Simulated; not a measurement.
Results of a calculation; reference values are marked as such.
Species: the cerium ion Ce4+. Configuration: [Kr] 4d10 5s2 5p5 6p1 (not the ground configuration). Code: a radial shooting solver on a logarithmic mesh with Libxc functionals. Model: non-relativistic Kohn-Sham, AM05, spin-unpolarised, spherical densities, point nucleus; relativity is left out, which matters for an element this heavy.

Local quantities along the radius. ELF = 1/(1 + alpha^2) is the electron localisation function; alpha = (tau - tau_W)/tau_unif compares the Pauli kinetic energy density with that of the uniform gas; 4 pi r^2 rho is in e/bohr; r v_xc is r times the local exchange-correlation potential (hartree bohr); -r V(r) is the screened charge that the Kohn-Sham potential presents (atomic units).

| r (bohr) | ELF | alpha | 4 pi r^2 rho | r v_xc | -r V(r) |
|---|---|---|---|---|---|
| 0.002467 | 0.999 | 0.02622 | 7.937 | -0.1172 | 57.26 |
| 0.002849 | 0.999 | 0.02784 | 10.13 | -0.1331 | 57.15 |
| 0.003317 | 0.999 | 0.02996 | 13.00 | -0.1520 | 57.01 |
| 0.003862 | 0.999 | 0.03263 | 16.54 | -0.1731 | 56.84 |
| 0.004496 | 0.999 | 0.03605 | 20.84 | -0.1965 | 56.65 |
| 0.005192 | 0.998 | 0.04022 | 25.64 | -0.2208 | 56.45 |
| 0.006044 | 0.998 | 0.04599 | 31.50 | -0.2487 | 56.19 |
| 0.007037 | 0.997 | 0.05377 | 38.08 | -0.2787 | 55.90 |
| 0.008126 | 0.996 | 0.06384 | 44.81 | -0.3087 | 55.58 |
| 0.009461 | 0.994 | 0.07871 | 52.14 | -0.3416 | 55.20 |
| 0.01101 | 0.990 | 0.1003 | 59.23 | -0.3751 | 54.76 |
| 0.01272 | 0.983 | 0.1306 | 65.18 | -0.4063 | 54.28 |
| 0.01481 | 0.969 | 0.1793 | 70.04 | -0.4376 | 53.72 |
| 0.01724 | 0.938 | 0.2563 | 72.88 | -0.4658 | 53.08 |
| 0.01991 | 0.879 | 0.3715 | 73.42 | -0.4882 | 52.39 |
| 0.02318 | 0.760 | 0.5616 | 71.89 | -0.5067 | 51.58 |
| 0.02698 | 0.586 | 0.8401 | 69.03 | -0.5204 | 50.67 |
| 0.03116 | 0.427 | 1.158 | 66.42 | -0.5328 | 49.71 |
| 0.03628 | 0.332 | 1.417 | 65.53 | -0.5552 | 48.59 |
| 0.04223 | 0.331 | 1.422 | 68.10 | -0.5986 | 47.36 |
| 0.04877 | 0.412 | 1.196 | 74.22 | -0.6544 | 46.09 |
| 0.05678 | 0.552 | 0.9011 | 83.43 | -0.7196 | 44.62 |
| 0.0661 | 0.676 | 0.6928 | 92.53 | -0.7859 | 43.01 |
| 0.07633 | 0.731 | 0.6060 | 97.62 | -0.8421 | 41.38 |
| 0.08887 | 0.714 | 0.6336 | 96.67 | -0.8850 | 39.52 |
| 0.1035 | 0.607 | 0.8052 | 89.54 | -0.9053 | 37.55 |
| 0.1204 | 0.444 | 1.120 | 80.24 | -0.9109 | 35.47 |
| 0.1391 | 0.350 | 1.363 | 74.68 | -0.9322 | 33.41 |
| 0.1619 | 0.391 | 1.249 | 75.64 | -0.9944 | 31.20 |
| 0.1885 | 0.550 | 0.9040 | 81.50 | -1.077 | 28.93 |
| 0.2177 | 0.695 | 0.6630 | 84.92 | -1.149 | 26.77 |
| 0.2534 | 0.753 | 0.5727 | 79.30 | -1.192 | 24.53 |
| 0.295 | 0.683 | 0.6808 | 63.41 | -1.170 | 22.34 |
| 0.3407 | 0.435 | 1.139 | 45.43 | -1.083 | 20.30 |
| 0.3967 | 0.207 | 1.960 | 32.84 | -0.9923 | 18.20 |
| 0.4618 | 0.273 | 1.631 | 30.81 | -1.070 | 16.27 |
| 0.5333 | 0.574 | 0.8620 | 34.37 | -1.167 | 14.49 |
| 0.6209 | 0.760 | 0.5616 | 35.90 | -1.257 | 12.73 |
| 0.7228 | 0.755 | 0.5697 | 31.02 | -1.277 | 11.15 |
| 0.8347 | 0.607 | 0.8043 | 22.62 | -1.208 | 9.822 |
| 0.9718 | 0.348 | 1.368 | 14.59 | -1.078 | 8.611 |
| 1.131 | 0.249 | 1.735 | 10.09 | -0.9962 | 7.629 |
| 1.307 | 0.400 | 1.226 | 8.345 | -1.021 | 6.933 |
| 1.521 | 0.681 | 0.6841 | 7.036 | -1.053 | 6.348 |
| 1.771 | 0.766 | 0.5519 | 5.152 | -1.015 | 5.856 |
| 2.045 | 0.587 | 0.8392 | 3.157 | -0.8863 | 5.437 |
| 2.381 | 0.164 | 2.259 | 1.596 | -0.7197 | 5.072 |
| 2.771 | 0.038 | 5.005 | 0.8367 | -0.6028 | 4.822 |
| 3.226 | 0.052 | 4.273 | 0.5665 | -0.5973 | 4.721 |
| 3.726 | 0.137 | 2.507 | 0.4210 | -0.6188 | 4.681 |
| 4.338 | 0.182 | 2.122 | 0.2515 | -0.5240 | 4.548 |
| 5.05 | 0.104 | 2.935 | 0.1083 | -0.4209 | 4.428 |
| 5.832 | 0.032 | 5.543 | 0.03441 | -0.3360 | 4.338 |
| 6.789 | 0.005 | 14.64 | 0.006807 | -0.2550 | 4.255 |
| 7.904 | 0.000 | 53.32 | 0.0008396 | -0.1844 | 4.184 |

On this mesh the ELF has minima near r = 0.042, 0.14, 0.40, 1.1, 2.8 bohr, which separate the shells, and maxima near 0.076 (0.73), 0.25 (0.75), 0.62 (0.76), 1.8 (0.77), 4.3 (0.18).

The run behind this needed 0.18 s on one thread (processor not recorded).
